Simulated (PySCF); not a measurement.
Isomers of C7H6FS (doublet state), one GFN2-xTB conformer each. Single-point energies are computed at B3LYP/pcH-1 (PySCF, gas phase, no added dispersion term), electronic only. GFN2-xTB treats the open shell by occupation alone, and not every SCF solution was tested for stability.

Problem. Rank them by B3LYP/pcH-1 energy, lowest first (kcal/mol).
A. `[CH3:1][C:2]#[C:3][CH:4][CH2:5][C:6]([F:7])=[C:8]=[S:9]` (doublet state) with C3–C4–C5–C6 -93°, C4–C5–C6–F7 -77°
B. `[H]/[C:1]=[CH:2]\[C:3]#[C:4][C:5]1([F:6])[CH2:7][S:8][CH2:9]1` (doublet state) with C4–C5–C7–S8 106°, C5–C7–S8–C9 11°, C7–S8–C9–C5 -11°, C4–C5–C9–S8 -106°
C. `[CH2:1][C:2]#[C:3][CH2:4][CH2:5][C:6]([F:7])=[C:8]=[S:9]` (doublet state) with C3–C4–C5–C6 177°, C4–C5–C6–F7 -67°
D. `[CH2:1]=[C:2][C:3]#[C:4][C:5]1([F:6])[CH2:7][S:8][CH2:9]1` (doublet state) with C4–C5–C7–S8 -108°, C5–C7–S8–C9 -10°, C7–S8–C9–C5 10°, C4–C5–C9–S8 108°

Solution. A (0.0), C (0.8), D (4.4), B (21.5).

As drawn, the highest has a four-membered ring, which the lowest lacks. Neighbours under 5.0 kcal/mol apart (CC#C[CH]CC(F)=C=S and [CH2]C#CCCC(F)=C=S; [CH2]C#CCCC(F)=C=S and C=[C]C#CC1(F)CSC1) can change places with a better method, another conformer or zero-point energy. GFN2-xTB itself gives, in the same order: 0.0, 7.9, 2.3, 21.7. Both levels put the same isomer lowest; measured from each level's own lowest isomer, the values differ by up to 7.1 kcal/mol ([CH2]C#CCCC(F)=C=S: 7.9 against 0.8).

Run times: 4 timed runs behind this (inputs of 15 atoms) took 1.8 to 3 min of wall time each, on one thread of AMD EPYC or Arm Neoverse V1. The hosts were shared, so the times are rough.
